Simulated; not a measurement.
**What each rung costs, and what it gives**

The pair of K⁺ (SMILES [K+], atom 1) and C3H6 (SMILES C1CC1, atoms 2–10), both closed shells, in one local arrangement (a lower one may exist), relaxed at PBE0-D4/def2-TZVP:

K1  (0.155, 0.074, -3.551)
C2  (-0.057, -0.024, 1.239)
C3  (-0.257, -0.712, -0.071)
C4  (0.265, 0.712, -0.019)
H5  (-0.939, 0.279, 1.786)
H6  (0.769, -0.349, 1.856)
H7  (-1.280, -0.881, -0.388)
H8  (0.433, -1.511, -0.319)
H9  (1.313, 0.890, -0.232)
H10  (-0.400, 1.521, -0.301)
(Å)

Interaction energies are counterpoise-corrected; the time is that of the whole pair.

Basis: as named in each row; cores frozen in the correlated methods. The outer core shell of Li, Na, Mg and K is correlated. The def2 sets are not built for correlating such inner shells, so the correlated values are less sure here. B3LYP uses VWN-RPA correlation. Extrapolation: Hartree–Fock as exp(−7.88 √X), correlation as X^−2.97.

Times are rough, for one single point on 4 threads of a shared host (Intel Xeon Platinum 8488C).

The estimate by CCSD(T) at an estimated basis limit (MP2 extrapolated from triple and quadruple zeta, plus CCSD(T) − MP2 in triple zeta) is -32.3 kJ/mol.

```tsv
method	basis	time (s)	interaction energy (kJ/mol)	method less estimate
HF	STO-3G	under 1	-18.7	13.6
PBE-D4	STO-3G	under 1	-38.0	-5.7
SPW92	def2-SVP	under 1	-34.9	-2.6
PBE-D4	def2-SVP	under 1	-40.9	-8.6
PBE0-D4	def2-SVP	under 1	-39.0	-6.7
B3LYP-D4	6-31G	under 1	-45.8	-13.5
PBE-D4	def2-TZVPPD	2	-41.9	-9.6
revPBE-D4	def2-TZVPPD	2	-48.3	-16.0
BLYP-D4	def2-TZVPPD	2	-48.5	-16.2
PBE0-D4	def2-TZVPPD	2	-40.4	-8.1
HSE06-D4	def2-TZVPPD	2	-40.2	-7.9
B3LYP-D4	def2-TZVPPD	2	-45.7	-13.4
CCSD(T)	def2-SVP	3	-27.8	4.5
wB97M-V	def2-SVP	3	-31.4	0.9
r2SCAN-D4	def2-TZVPPD	3	-34.6	-2.3
B2PLYP	def2-TZVPPD	6	-30.6	1.7
wB97X-V	def2-TZVPPD	6	-32.5	-0.2
B97M-V	def2-TZVPPD	8	-31.6	0.7
wB97M-V	def2-TZVPPD	8	-32.6	-0.3
MP2	def2-QZVPPD	18	-32.9	-0.6
CCSD(T)	def2-TZVPPD	67	-31.2	1.1
```

The T1 diagnostic stays at or below 0.008.
